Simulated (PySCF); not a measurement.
**Hf2O2(CH3)4: from a saddle point downhill**

PySCF 2.14.0, RKS PBE0, Hf def2-SVP with ECP60, O def2-SVP, C def2-SVP, H def2-SVP; non-relativistic Hamiltonian with scalar-relativistic core potentials where named; density fitting; no spin-orbit coupling. Relaxed within the symmetry of its start, the geometry (C2v) is

```xyz
20

Hf    0.0000    0.0000    1.4839
Hf    0.0000    0.0000   -1.4847
O     1.2942    0.0000    0.0006
O    -1.2942    0.0000    0.0006
C     0.0000    1.8742    2.7117
H     0.0000    2.8018    2.1126
H    -0.8863    1.9234    3.3734
H     0.8863    1.9234    3.3734
C     0.0000   -1.8742    2.7117
H     0.0000   -2.8018    2.1126
H     0.8863   -1.9234    3.3734
H    -0.8863   -1.9234    3.3734
C     0.0000    1.8765   -2.7081
H     0.0000    1.6369   -3.7893
H    -0.8855    2.5116   -2.5224
H     0.8855    2.5116   -2.5224
C     0.0000   -1.8765   -2.7081
H     0.0000   -1.6369   -3.7893
H     0.8855   -2.5116   -2.5224
H    -0.8855   -2.5116   -2.5224
```

and its lowest harmonic modes are -62, -55, 4, 30, 58, 82 cm⁻¹ (negative: unstable). It was moved along the lowest mode and relaxed again, within the group C2 that the move left.

**Question.** Where does it end, and how much lower?

**Answer.** In C2, 0.002 eV lower, after 3 steps:
```xyz
20

Hf    0.0000    0.0000    1.4841
Hf    0.0000    0.0000   -1.4835
O     1.2940    0.0066    0.0010
O    -1.2940   -0.0066    0.0010
C    -0.0093    1.8746    2.7116
H    -0.0117    2.8028    2.1134
H    -0.8968    1.9199    3.3721
H     0.8759    1.9262    3.3746
C     0.0093   -1.8746    2.7116
H     0.0117   -2.8028    2.1134
H     0.8968   -1.9199    3.3721
H    -0.8759   -1.9262    3.3746
C    -0.0019    1.8772   -2.7075
H    -0.2486    1.6540   -3.7639
H    -0.7343    2.6284   -2.3607
H     0.9841    2.3783   -2.7118
C     0.0019   -1.8772   -2.7075
H     0.2486   -1.6540   -3.7639
H     0.7343   -2.6284   -2.3607
H    -0.9841   -2.3783   -2.7118
```

**Question.** How do the contacts change?

**Answer.** 
| contact | saddle (Å) | end (Å) |
| --- | --- | --- |
| Hf1–O3 (O) | 1.969 | 1.968 |
| Hf1–O4 (O) | 1.969 | 1.968 |
| Hf1–C5 (CH3) | 2.241 | 2.241 |
| Hf1–C9 (CH3) | 2.241 | 2.241 |
| Hf2–C13 (CH3) | 2.240 | 2.241 |
| Hf2–C17 (CH3) | 2.240 | 2.241 |


No frequency check is given for the end, and other unstable modes may remain.

State: singlet.

Timing: 3 timed runs behind this (inputs of 20 atoms) took 83 s to 11 min of wall time each, on 4 threads of Arm Neoverse V1. The hosts were shared with other jobs.
